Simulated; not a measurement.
The numbers below are computed, except where a source is named.
Ac10+, configuration [Xe] 4f14 5d10 6s1 (the NIST ground configuration). Code: a radial shooting solver on a logarithmic mesh with Libxc functionals. Model: non-relativistic Kohn-Sham, TPSS, spin-polarised, spherical densities, point nucleus; open shells are filled with parallel spins first (spin-orbit coupling, left out, can overturn this in heavy ions); meta-GGA in the generalised Kohn-Sham scheme; relativity is left out, which matters for an element this heavy.

Normalised radial functions P(r) = r R(r), r in bohr:

r,5s up,5s down,5d up
0.002081,0.1166,0.1166,0.0001
0.002403,0.1306,0.1306,0.0001
0.002775,0.1455,0.1456,0.0002
0.003205,0.1612,0.1613,0.0003
0.003701,0.1773,0.1774,0.0004
0.004309,0.1943,0.1943,0.0007
0.004976,0.2096,0.2096,0.0010
0.005747,0.2232,0.2233,0.0015
0.006637,0.2340,0.2341,0.0023
0.007665,0.2407,0.2407,0.0034
0.008852,0.2413,0.2414,0.0050
0.01022,0.2341,0.2342,0.0074
0.01181,0.2169,0.2170,0.0109
0.01363,0.1877,0.1877,0.0160
0.01587,0.1418,0.1419,0.0236
0.01833,0.0832,0.0832,0.0339
0.02117,0.0102,0.0102,0.0480
0.02445,-0.0747,-0.0748,0.0672
0.02824,-0.1665,-0.1665,0.0928
0.03261,-0.2566,-0.2567,0.1258
0.03766,-0.3333,-0.3334,0.1673
0.04349,-0.3820,-0.3821,0.2173
0.05023,-0.3872,-0.3873,0.2745
0.05848,-0.3309,-0.3310,0.3391
0.06753,-0.2126,-0.2126,0.3978
0.07799,-0.0373,-0.0373,0.4442
0.09007,0.1721,0.1721,0.4656
0.104,0.3752,0.3753,0.4474
0.1201,0.5191,0.5192,0.3765
0.1387,0.5502,0.5504,0.2450
0.1602,0.4334,0.4335,0.0564
0.1851,0.1712,0.1712,-0.1704
0.2154,-0.2048,-0.2049,-0.4117
0.2488,-0.5516,-0.5518,-0.5911
0.2873,-0.7687,-0.7689,-0.6704
0.3318,-0.7607,-0.7608,-0.6113
0.3832,-0.4960,-0.4960,-0.4029
0.4426,-0.0269,-0.0268,-0.0701
0.5111,0.5253,0.5255,0.3309
0.5903,1.0124,1.0127,0.7240
0.6817,1.3114,1.3118,1.0323
0.7936,1.3620,1.3628,1.2019
0.9166,1.1898,1.1904,1.1952
1.059,0.8974,0.8975,1.0534
1.222,0.5863,0.5853,0.8289
1.412,0.3296,0.3271,0.5804
1.63,0.1575,0.1553,0.3583
1.883,0.0628,0.0617,0.1922
2.175,0.0204,0.0200,0.0881
2.511,0.0053,0.0051,0.0338
2.924,0.0010,0.0009,0.0098
3.377,0.0001,0.0001,0.0024
3.9,0.0000,0.0000,0.0004
4.504,0.0000,0.0000,0.0001
5.201,0.0000,0.0000,0.0000

5s up: eigenvalue -335.34 eV, 4 radial nodes at r = 0.0216, 0.0801, 0.199, 0.446 bohr, <r> = 0.799 bohr, 90 % of the charge inside 1.12 bohr. 5s down: eigenvalue -335.12 eV, 4 radial nodes at r = 0.0216, 0.0801, 0.199, 0.446 bohr, <r> = 0.798 bohr, 90 % of the charge inside 1.12 bohr. 5d up: eigenvalue -210.69 eV, 2 radial nodes at r = 0.166, 0.454 bohr, <r> = 0.930 bohr, 90 % of the charge inside 1.34 bohr.

The calculation behind this took 0.3 s of wall time on one thread (processor not recorded).
